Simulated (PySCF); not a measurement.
Geometries of 3 isomers of C8H7Br, from PBE0-D3(BJ)/def2-SVP geometry optimisation, gas phase (PySCF 2.14.0). One conformer each, no zero-point energy, no frequencies.

Task: Which is lowest in electronic energy at this level?
A.
```xyz
16
angstrom
C      3.235    0.977    1.197
C      1.936    0.858    0.825
C      1.151    2.064    0.572
C     -0.140    2.215    0.197
C     -1.163    1.233   -0.074
C     -1.042   -0.114   -0.009
Br    -2.573   -1.156   -0.420
C      0.125   -0.898    0.340
C      1.363   -0.479    0.687
H      3.702    1.958    1.311
H      3.852    0.099    1.394
H      1.715    2.992    0.713
H     -0.479    3.249    0.076
H     -2.139    1.632   -0.361
H     -0.030   -1.979    0.318
H      2.074   -1.282    0.907
```
B.
```xyz
16
angstrom
Br     2.227   -0.798    1.467
C      0.603   -0.501    0.587
C     -0.564   -1.065    0.894
C     -1.682   -0.591   -0.036
C     -1.211   -0.906   -1.460
C     -0.037   -0.353   -1.755
C      0.543    0.465   -0.597
C     -0.528    1.494   -0.223
C     -1.701    0.938    0.069
H     -0.736   -1.779    1.700
H     -2.648   -1.050    0.208
H     -1.808   -1.526   -2.131
H      0.492   -0.442   -2.704
H      1.518    0.910   -0.822
H     -0.306    2.562   -0.214
H     -2.605    1.476    0.357
```
C.
```xyz
16
angstrom
Br     0.435   -1.552   -0.930
C      0.582    0.044    0.107
C     -0.578    0.659    0.935
C      0.414    0.871    2.120
C      0.783    2.278    1.559
C     -0.203    2.064    0.370
C      0.950    1.437   -0.472
C      1.934    1.644    0.720
C      1.572    0.237    1.288
H     -1.588    0.241    1.007
H      0.197    0.639    3.170
H      0.865    3.195    2.155
H     -0.923    2.802   -0.004
H      1.164    1.641   -1.528
H      2.953    2.042    0.631
H      2.282   -0.519    1.641
```

Result: A. That is `C=C1C=CC=C(Br)C=C1`, 8.4 kcal/mol below the next.

```csv
SMILES,atoms numbered as above,E (Eh),relative (kcal/mol),relative (kJ/mol),dipole (D)
C=C1C=CC=C(Br)C=C1,[CH2:1]=[C:2]1[CH:3]=[CH:4][CH:5]=[C:6]([Br:7])[CH:8]=[CH:9]1,-2881.97188,0.0,0.0,1.08
BrC1=C[C@H]2C=C[C@@H]1C=C2,[Br:1][C:2]1=[CH:3][C@@H:4]2[CH:5]=[CH:6][C@H:7]1[CH:8]=[CH:9]2,-2881.95851,8.4,35.1,1.57
Br[C@]12[C@H]3[C@@H]4C5[C@H]3[C@H]1[C@@H]5[C@@H]42,[Br:1][C@:2]12[C@H:3]3[C@@H:4]4[C@@H:5]5[C@H:6]3[C@H:7]1[C@@H:8]5[C@H:9]24,-2881.87207,62.6,262.0,2.14
```

As drawn, the lowest has a C=C bond outside aromatic rings, which the highest lacks; the highest has a four-membered ring, which the lowest lacks.

Run times: 3 timed runs behind this (PBE0-D3(BJ)/def2-SVP geometry optimisation; inputs of 16 atoms) took 46 s to 2.5 min of wall time each, on one thread of AMD EPYC 9R45 (where recorded). Some hosts were shared, so the times are rough.
